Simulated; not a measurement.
Input:
A basis named .json is the Basis Set Exchange file of that set.

Input:
```yaml
crystal:
  periodic: [false, false, false]
  atoms:
    - {symbol: F, position_ang: [0.49065338, 0.33242826, -1.27118149]}
    - {symbol: H, position_ang: [0.09685260, 0.12889191, -0.43710122]}
    - {symbol: O, position_ang: [-0.50155706, -0.26962010, 1.09288252]}
    - {symbol: H, position_ang: [-0.39575297, -1.19933885, 1.32351234]}
    - {symbol: H, position_ang: [-0.10452356, 0.23555345, 1.81116217]}
basis:
  gaussian:
    orbitals: def2-QZVPP.json
magnetization: {spin_polarized: false}
correlation: {method: ccsd_t, electrons: outside_noble_gas}
```

Question: Which total energy does the run end on?

Answer: -176.75010 Eh (CCSD(T)/def2-QZVPP). The basis has 204 functions. The run takes very roughly 23 core-seconds.
